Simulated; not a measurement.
`O[CH2][ZnH]` + `[SH][GaH2]` → `[ZnH][S][GaH2]` + CH₃OH at 500 K and 1 bar (ligand exchange at a Zn–C bond).

Computed with an electronic-structure code on PBE0-D4/def2-TZVP structures; ΔE is electronic, products minus reactants. CCSD(T)/CBS is the MP2 limit (def2-TZVPP, def2-QZVPP) plus CCSD(T) − MP2 in def2-TZVPP, frozen cores. This one scheme is used for every species. For Ga outer-core shells are correlated without core-valence functions, which leaves a few kJ/mol of doubt a bond. Scalar relativity is left out up to krypton. Each species was taken in one conformer, which may not be the lowest.

| species | CCSD(T)/CBS energy (Eh) | H − E (kJ/mol) | S (J/(mol·K)) |
| --- | --- | --- | --- |
| `O[CH2][ZnH]` | -1893.96502 | 155.5 | 338.3 |
| `[SH][GaH2]` | -2323.53734 | 87.2 | 313.7 |
| `[ZnH][S][GaH2]` | -4101.94463 | 94.7 | 385.7 |
| CH₃OH | -115.61712 | 157.0 | 265.4 |

H − E and S are ideal-gas, rigid-rotor, harmonic terms from PBE0-D4/def2-TZVP, for one conformer and one mirror image of each species. 1 Eh = 2625.50 kJ/mol, R = 8.31446 J/(mol·K).

Question: By hand: ΔE, ΔH, ΔS and ΔG.

Answer: ΔE = (-4101.94463) + (-115.61712) − (-1893.96502) − (-2323.53734) = -0.05939 Eh = -155.9 kJ/mol. Δ(H − E) = 94.7 + 157.0 − 155.5 − 87.2 = 9.0, so ΔH = -146.9 kJ/mol. ΔS = 385.7 + 265.4 − 338.3 − 313.7 = -0.9 J/(mol·K). ΔG = -146.9 − 500 × (-0.9)/1000 = -146.5 kJ/mol.

Question: By hand: the equilibrium constant, and the temperature at which ΔG would vanish if ΔH and ΔS stayed fixed.

Answer: log₁₀ K = −ΔG/(RT ln 10) = 15.3. ΔG = 0 at ΔH/ΔS = 163222 K, far beyond where these terms or the molecules hold.

The number of gas molecules stays the same, so ΔS is small and ΔH decides. A doubt of 5 kJ/mol in ΔE shifts log₁₀ K by 0.5 here. Other conformers and mirror images would add mixing entropy, several J/(mol·K) or more a flexible species. These are equilibria of isolated gas molecules and say nothing of rates. Largest T1 diagnostic: 0.015 (customary marks: 0.02 for closed shells, 0.045 for open ones).

Wall times of runs on species here (5 to 7 atoms): PBE0-D4/def2-TZVPP single point (4 runs), 1.2 to 3 s each on 2 to 4 threads; MP2/def2-QZVPP single point, 6.5 s on 2 threads; CCSD(T)/def2-TZVPP single point (2 runs), 6.5 to 10 s each on 2 threads; PBE0-D4/def2-TZVP relaxation (4 runs), 6 to 22 s each on 2 to 4 threads; PBE0-D4/def2-TZVP vibrational analysis (4 runs), 29 to 85 s each on 2 to 4 threads; CCSD(T)/def2-QZVPP single point, 87 s on 2 threads. They ran on Arm Neoverse V1 or Intel Xeon 6975P-C (where recorded). Some hosts were shared, so the times are rough. The program was a development build.
